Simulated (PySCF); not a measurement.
**33S chemical shifts**

Computational details: σ from GIAO-PBE0/pcSseg-1, geometry from GFN2-xTB, in PySCF 2.14.0 with density-fitted response routines (fast rotation and ring inversion assumed for equivalent nuclei, no solvent, relativity neglected, one computed conformer).

Shieldings were converted by a linear fit to measured shifts: 33S (scatter 33.3 ppm rms vs sulfate, solution or neat liquid). Occasional misses reach two or three times the rms, and more in compound classes unlike the fitted ones.

Task: Give the 33S shifts of `CC(C)c1ccsn1`, `CS(=O)(=O)[C@@H]1CC[SiH2]1`.

Result: 
```json
{"compound": "CC(C)c1ccsn1", "environment": "aromatic ring sulfur", "δ (ppm)": "38"}
{"compound": "CS(=O)(=O)[C@@H]1CC[SiH2]1", "environment": "sulfone sulfur", "δ (ppm)": "-22"}
```

Task: Order these by 33S shift, lowest first.
A. CS(=O)(=O)[C@@H]1CC[SiH2]1
B. CCCc1ccns1
C. CS[Si@@H](N)C[SiH2][SiH2]C#N

Result: C (-452 ppm, sulfur bonded to C, Si), A (-22 ppm, sulfone sulfur), B (67 ppm, aromatic ring sulfur).

Cost: 5 timed runs behind this (PBE0/pcSseg-1 NMR shielding; inputs of 17 to 21 atoms) took 27 to 96 s of wall time each (median 31 s), on one thread of various Arm Neoverse processors (where recorded). Some hosts were shared, so the times are rough.
